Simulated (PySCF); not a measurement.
All values below come from M06-2X/def2-TZVP (PySCF).

```python
import json, numpy as np
from pyscf import gto, dft
from fastk import lowrank_exchange
atoms = """
Si     1.816976    -0.535481     0.588595
Si     0.010998     0.876939     0.147122
Si    -1.922258    -0.268193    -0.487389
Cl     0.557759     2.091474    -1.452046
H      2.059588    -1.381101    -0.599111
H      1.499667    -1.401548     1.745593
H      3.025564     0.260943     0.884837
H     -0.255674     1.769834     1.295742
H     -1.608741    -1.118035    -1.655315
H     -2.381564    -1.124965     0.628111
H     -2.987884     0.690854    -0.844371
"""
def scf(charge, spin, dm0=None):
    mol = gto.M(atom=atoms, basis='def2-tzvp', ecp={}, charge=charge, spin=spin, verbose=4, max_memory=5040)
    mf = dft.KS(mol, xc='m062x').density_fit(auxbasis="def2-universal-jkfit")
    mf.grids.level = 4
    mf.conv_tol = 1e-8
    mf.max_cycle = 60
    mf.kernel(dm0)
    if not mf.converged:
        mf = mf.newton().run(mf.mo_coeff, mf.mo_occ).undo_soscf()
    return mf
mf = scf(0, 0)
lowrank_exchange(mf)  # same exchange matrices as the stock routine, built faster for response steps
e, occ = np.ravel(mf.mo_energy), np.ravel(mf.mo_occ)
ev = 27.211386245988
occupied, empty = np.sort(e[occ > 0]) * ev, np.sort(e[occ == 0]) * ev
print("highest occupied levels (eV):", np.round(occupied[-6:], 3))
print("lowest empty levels (eV):", np.round(empty[:6], 3))
res = dict(converged=bool(mf.converged), energy=mf.e_tot, dispersion=float(mf.get_dispersion()) if mf.do_disp() else 0.0, nlc=bool(mf.do_nlc()), nao=mf.mol.nao, cycles=mf.cycles,
           occupied=occupied[-8:].tolist(), empty=empty[:8].tolist(), dipole=mf.dip_moment().tolist(), s2=float(mf.spin_square()[0]),
           mulliken=mf.mulliken_pop(verbose=3)[1].tolist(), meta_lowdin=mf.mulliken_meta(verbose=3)[1].tolist())
mf.grids = dft.gen_grid.Grids(mf.mol).set(level=2).build()  # coarser grid for the response steps
for singlet, n in ((True, 6), (False, 3)):
    td = mf.TDA(); td.singlet = singlet; td.nstates = n; td.conv_tol = 1e-4; td.kernel(); td.analyze(verbose=3)
    res["singlets" if singlet else "triplets"] = dict(e=(td.e * ev).tolist(), converged=np.ravel(td.converged).tolist(), f=td.oscillator_strength().tolist() if singlet else None)
dm = mf.make_rdm1()
res["vertical"] = []
for charge, spin in [(1, 1)]:
    ion = scf(charge, spin, np.array([dm / 2, dm / 2]) if dm.ndim == 2 else dm.sum(0))
    res["vertical"].append(dict(charge=charge, spin=spin, energy=ion.e_tot, converged=bool(ion.converged), s2=float(ion.spin_square()[0]), homo=float(np.ravel(ion.mo_energy)[np.ravel(ion.mo_occ) > 0].max() * ev)))
json.dump(res, open("result.json", "w"))
```

Output (fastk is a local helper that only speeds up exchange builds; the second block of atomic charges is the meta-Löwdin one):

```
nuclear repulsion = 329.808625217474
number of shells = 80
number of NR pGTOs = 308
number of NR cGTOs = 190
basis = def2-tzvp
ecp = {}

******** <class 'pyscf.df.df_jk.DFRKS'> ********
method = DFRKS
initial guess = minao
damping factor = 0
level_shift factor = 0
DIIS = <class 'pyscf.scf.diis.CDIIS'>
diis_start_cycle = 1
diis_space = 8
diis_damp = 0
SCF conv_tol = 1e-08
SCF conv_tol_grad = None
SCF max_cycles = 60
direct_scf = False
XC library pyscf.dft.libxc version 7.1.2
    S. Lehtola, C. Steigemann, M. J. T. Oliveira, and M. A. L. Marques,  SoftwareX 7, 1–5 (2018)
XC functionals = m062x
    Y. Zhao and D. G. Truhlar,  Theor. Chem. Acc. 120, 215 (2008)
    Y. Zhao and D. G. Truhlar,  Theor. Chem. Acc. 120, 215 (2008)
radial grids:
    Treutler-Ahlrichs [JCP 102, 346 (1995); DOI:10.1063/1.469408] (M4) radial grids

becke partition: Becke, JCP 88, 2547 (1988); DOI:10.1063/1.454033
grids dens level: 4
symmetrized grids: False
small_rho_cutoff = 0
Initial guess from minao.
tot grids = 225400
******** <class 'pyscf.df.df.DF'> ********
auxbasis = def2-universal-jkfit
init E= -1332.75324324273
  HOMO = -0.280071225201429  LUMO = -0.0471355460260092  gap/eV = 6.33850
cycle= 1 E= -1332.84240758063  delta_E= -0.0892  |g|= 0.288  |ddm|=  2.3
  HOMO = -0.329295967206872  LUMO = -0.0245931099121162  gap/eV = 8.29139
cycle= 2 E= -1332.85358914112  delta_E= -0.0112  |g|= 0.251  |ddm|= 0.466
  HOMO = -0.321052375361646  LUMO = -0.00157492758746248  gap/eV = 8.69342
cycle= 3 E= -1332.87038326401  delta_E= -0.0168  |g|= 0.0319  |ddm|= 0.237
  HOMO = -0.322536771205151  LUMO = -0.00121932214139311  gap/eV = 8.74349
cycle= 4 E= -1332.87071348063  delta_E= -0.00033  |g|= 0.00889  |ddm|= 0.0372
  HOMO = -0.322718924973419  LUMO = -0.000659027389482869  gap/eV = 8.76370
cycle= 5 E= -1332.87073358482  delta_E= -2.01e-05  |g|= 0.00253  |ddm|= 0.00966
  HOMO = -0.323005741506982  LUMO = -0.00089632465722479  gap/eV = 8.76504
cycle= 6 E= -1332.87073539453  delta_E= -1.81e-06  |g|= 0.000693  |ddm|= 0.00256
  HOMO = -0.322961485488513  LUMO = -0.000855754713757778  gap/eV = 8.76494
cycle= 7 E= -1332.87073553587  delta_E= -1.41e-07  |g|= 0.000144  |ddm|= 0.000798
  HOMO = -0.32297700982971  LUMO = -0.000862384123307212  gap/eV = 8.76519
cycle= 8 E= -1332.87073554199  delta_E= -6.12e-09  |g|= 2.11e-05  |ddm|= 0.000168
  HOMO = -0.322973154738538  LUMO = -0.000858871216394109  gap/eV = 8.76518
Extra cycle  E= -1332.87073554212  delta_E= -1.29e-10  |g|= 1.27e-05  |ddm|= 3.06e-05
converged SCF energy = -1332.87073554212
highest occupied levels (eV): [-11.282 -11.256 -11.06  -10.951  -9.661  -8.789]
lowest empty levels (eV): [-0.023  0.52   0.883  0.992  1.768  2.108]
Dipole moment(X, Y, Z, Debye): -0.39061, -1.03168,  1.10259
 ** Mulliken atomic charges  **
charge of    0Si =      0.03955
charge of    1Si =      0.19327
charge of    2Si =      0.03958
charge of    3Cl =     -0.23917
charge of    4H =     -0.00283
charge of    5H =     -0.01211
charge of    6H =     -0.00290
charge of    7H =      0.00248
charge of    8H =     -0.00282
charge of    9H =     -0.01213
charge of   10H =     -0.00291
 ** Mulliken atomic charges  **
charge of    0Si =      0.24335
charge of    1Si =      0.35848
charge of    2Si =      0.24336
charge of    3Cl =     -0.32144
charge of    4H =     -0.07441
charge of    5H =     -0.07870
charge of    6H =     -0.07030
charge of    7H =     -0.07692
charge of    8H =     -0.07440
charge of    9H =     -0.07871
charge of   10H =     -0.07031
tot grids = 85128

******** <class 'pyscf.tdscf.rks.TDA'> for <class 'pyscf.df.df_jk.DFRKS'> ********
nstates = 6 singlet
deg_eia_thresh = 1.000e-03
wfnsym = None
conv_tol = 0.0001
eigh lindep = 1e-12
eigh level_shift = 0
eigh max_cycle = 100

Excitation energies (eV)
[5.70170726 6.53956291 6.56973694 7.13512464 7.18388423 7.53640395]

** Singlet excitation energies and oscillator strengths **
Excited State   1:      5.70171 eV    217.45 nm  f=0.0036
Excited State   2:      6.53956 eV    189.59 nm  f=0.0142
Excited State   3:      6.56974 eV    188.72 nm  f=0.1449
Excited State   4:      7.13512 eV    173.77 nm  f=0.3281
Excited State   5:      7.18388 eV    172.59 nm  f=0.0486
Excited State   6:      7.53640 eV    164.51 nm  f=0.0064

******** <class 'pyscf.tdscf.rks.TDA'> for <class 'pyscf.df.df_jk.DFRKS'> ********
nstates = 3 triplet
deg_eia_thresh = 1.000e-03
wfnsym = None
conv_tol = 0.0001
eigh lindep = 1e-12
eigh level_shift = 0
eigh max_cycle = 100

Excitation energies (eV)
[5.20720859 5.84471514 6.03123276]

** Triplet excitation energies and oscillator strengths **
Excited State   1:      5.20721 eV    238.10 nm  f=0.0000
Excited State   2:      5.84472 eV    212.13 nm  f=0.0000
Excited State   3:      6.03123 eV    205.57 nm  f=0.0000

nuclear repulsion = 329.808625217474
number of shells = 80
number of NR pGTOs = 308
number of NR cGTOs = 190
basis = def2-tzvp
ecp = {}

******** <class 'pyscf.df.df_jk.DFUKS'> ********
method = DFUKS
initial guess = minao
damping factor = 0
level_shift factor = 0
DIIS = <class 'pyscf.scf.diis.CDIIS'>
diis_start_cycle = 1
diis_space = 8
diis_damp = 0
SCF conv_tol = 1e-08
SCF conv_tol_grad = None
SCF max_cycles = 60
direct_scf = False
number electrons alpha = 33  beta = 32
XC library pyscf.dft.libxc version 7.1.2
    S. Lehtola, C. Steigemann, M. J. T. Oliveira, and M. A. L. Marques,  SoftwareX 7, 1–5 (2018)
XC functionals = m062x
    Y. Zhao and D. G. Truhlar,  Theor. Chem. Acc. 120, 215 (2008)
    Y. Zhao and D. G. Truhlar,  Theor. Chem. Acc. 120, 215 (2008)
radial grids:
    Treutler-Ahlrichs [JCP 102, 346 (1995); DOI:10.1063/1.469408] (M4) radial grids

becke partition: Becke, JCP 88, 2547 (1988); DOI:10.1063/1.454033
grids dens level: 4
symmetrized grids: False
small_rho_cutoff = 0
tot grids = 225400
******** <class 'pyscf.df.df.DF'> ********
auxbasis = def2-universal-jkfit
init E= -1332.87073554212
  alpha nocc = 33  HOMO = -0.322976197328146  LUMO = -0.000861334558429203
  beta  nocc = 32  HOMO = -0.355021441475841  LUMO = -0.322976197328153

WARN: HOMO -0.322976197328146 >= LUMO -0.322976197328153

cycle= 1 E= -1332.484608806  delta_E= 0.386  |g|= 0.18  |ddm|= 0.509
  alpha nocc = 33  HOMO = -0.588034434561597  LUMO = -0.240060667258302
  beta  nocc = 32  HOMO = -0.58303261189052  LUMO = -0.449583579262992
  HOMO = -0.583032611891  LUMO = -0.449583579263  gap/eV = 3.63133
cycle= 2 E= -1332.50063785245  delta_E= -0.016  |g|= 0.144  |ddm|= 0.406
  alpha nocc = 33  HOMO = -0.544164670072295  LUMO = -0.193442436589997
  beta  nocc = 32  HOMO = -0.544504875525867  LUMO = -0.399690201153252
  HOMO = -0.544164670072  LUMO = -0.399690201153  gap/eV = 3.93135
cycle= 3 E= -1332.51385944807  delta_E= -0.0132  |g|= 0.0301  |ddm|= 0.146
  alpha nocc = 33  HOMO = -0.540552635917923  LUMO = -0.190714469862133
  beta  nocc = 32  HOMO = -0.539699242701246  LUMO = -0.393784742359887
  HOMO = -0.539699242701  LUMO = -0.39378474236  gap/eV = 3.97054
cycle= 4 E= -1332.51429377618  delta_E= -0.000434  |g|= 0.0112  |ddm|= 0.0342
  alpha nocc = 33  HOMO = -0.540257343375355  LUMO = -0.189706248622198
  beta  nocc = 32  HOMO = -0.539129461592751  LUMO = -0.391628347846556
  HOMO = -0.539129461593  LUMO = -0.391628347847  gap/eV = 4.01371
cycle= 5 E= -1332.51437027495  delta_E= -7.65e-05  |g|= 0.00283  |ddm|= 0.0124
  alpha nocc = 33  HOMO = -0.540719051826163  LUMO = -0.189872689455488
  beta  nocc = 32  HOMO = -0.539100257554747  LUMO = -0.391493829720709
  HOMO = -0.539100257555  LUMO = -0.391493829721  gap/eV = 4.01658
cycle= 6 E= -1332.51437777321  delta_E= -7.5e-06  |g|= 0.000898  |ddm|= 0.00402
  alpha nocc = 33  HOMO = -0.540895355858507  LUMO = -0.189994762888546
  beta  nocc = 32  HOMO = -0.539234079768416  LUMO = -0.391494883922803
  HOMO = -0.539234079768  LUMO = -0.391494883923  gap/eV = 4.02019
cycle= 7 E= -1332.51437878118  delta_E= -1.01e-06  |g|= 0.00034  |ddm|= 0.00139
  alpha nocc = 33  HOMO = -0.540942229761927  LUMO = -0.190025373494496
  beta  nocc = 32  HOMO = -0.539256875837484  LUMO = -0.391492395332378
  HOMO = -0.539256875837  LUMO = -0.391492395332  gap/eV = 4.02088
cycle= 8 E= -1332.51437901369  delta_E= -2.33e-07  |g|= 0.000145  |ddm|= 0.000743
  alpha nocc = 33  HOMO = -0.540945241894254  LUMO = -0.190022643648444
  beta  nocc = 32  HOMO = -0.539251504834091  LUMO = -0.391492150291395
  HOMO = -0.539251504834  LUMO = -0.391492150291  gap/eV = 4.02074
cycle= 9 E= -1332.51437907795  delta_E= -6.43e-08  |g|= 6.52e-05  |ddm|= 0.000416
  alpha nocc = 33  HOMO = -0.540943431034685  LUMO = -0.19002330783027
  beta  nocc = 32  HOMO = -0.539250249714406  LUMO = -0.391493317151483
  HOMO = -0.539250249714  LUMO = -0.391493317151  gap/eV = 4.02067
cycle= 10 E= -1332.51437909362  delta_E= -1.57e-08  |g|= 2.98e-05  |ddm|= 0.000219
  alpha nocc = 33  HOMO = -0.540940246189093  LUMO = -0.190020089177491
  beta  nocc = 32  HOMO = -0.539246204866433  LUMO = -0.391491843561219
  HOMO = -0.539246204866  LUMO = -0.391491843561  gap/eV = 4.02060
cycle= 11 E= -1332.51437909688  delta_E= -3.26e-09  |g|= 9.75e-06  |ddm|= 0.000117
  alpha nocc = 33  HOMO = -0.540940249586595  LUMO = -0.190019824776773
  beta  nocc = 32  HOMO = -0.539245054094604  LUMO = -0.391491973198416
  HOMO = -0.539245054095  LUMO = -0.391491973198  gap/eV = 4.02057
Extra cycle  E= -1332.51437909704  delta_E= -1.62e-10  |g|= 5.88e-06  |ddm|= 1.89e-05
converged SCF energy = -1332.51437909704  <S^2> = 0.75615559  2S+1 = 2.0061461
```

Cost: around 9 core-minutes (rough).
